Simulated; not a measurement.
Cu(IH)(SeMe) (C4H7CuN2Se). The state is a triplet with charge 0. Geometry PBE0-D4/def2-SVP; atoms count from 1.

| atom | x (Å) | y (Å) | z (Å) |
| --- | --- | --- | --- |
| Cu1 | -1.528 | -0.874 | 0.768 |
| C2 | -0.291 | 0.543 | 0.149 |
| N3 | 0.773 | 1.067 | 0.794 |
| C4 | 1.517 | 1.913 | -0.001 |
| C5 | 0.896 | 1.927 | -1.209 |
| N6 | -0.192 | 1.089 | -1.082 |
| H7 | 0.987 | 0.843 | 1.757 |
| H8 | 2.408 | 2.428 | 0.346 |
| H9 | 1.137 | 2.457 | -2.126 |
| H10 | -0.854 | 0.885 | -1.820 |
| Se11 | -3.508 | -1.412 | 1.760 |
| C12 | -0.476 | -2.515 | 0.236 |
| H13 | -0.314 | -2.465 | -0.852 |
| H14 | -1.044 | -3.412 | 0.513 |
| H15 | 0.488 | -2.474 | 0.767 |

At PBE0-D4/def2-TZVP a singlet of charge 0 lies 2.19 eV below the triplet, each at its own geometry.

(1) Estimate the Mulliken populations from the PBE0/def2-TZVP orbitals of the program.

(2) Where does the spin sit?

(3) And the Mayer bond orders between bonded heavy atoms (over 0.3)?

Results:

(1) 
```tsv
atom	charge (e)	spin (α − β)	d electrons
Cu1	0.08	0.27	9.64
C2	0.13	0.05	–
N3	-0.19	0.00	–
C4	-0.08	0.00	–
C5	-0.08	0.00	–
N6	-0.19	0.00	–
H7	0.26	0.00	–
H8	0.17	0.00	–
H9	0.17	0.00	–
H10	0.26	0.00	–
Se11	-0.30	1.25	–
C12	-0.55	0.44	–
H13	0.10	-0.01	–
H14	0.14	-0.01	–
H15	0.10	-0.01	–
```
Mulliken values and Mayer orders depend strongly on the basis.

(2) Summed by element: Cu 0.27, C 0.50, N 0.01, H -0.03, Se 1.25, of 2 unpaired in all. Largest on single atoms: Se11 1.25, C12 0.44, Cu1 0.27.

(3) Cu1–C2 0.72 (1.98 Å); Cu1–Se11 1.01 (2.28 Å); Cu1–C12 0.65 (2.02 Å); C2–N3 1.29 (1.35 Å); C2–N6 1.29 (1.35 Å); N3–C4 1.14 (1.38 Å); C4–C5 1.72 (1.36 Å); C5–N6 1.14 (1.38 Å).
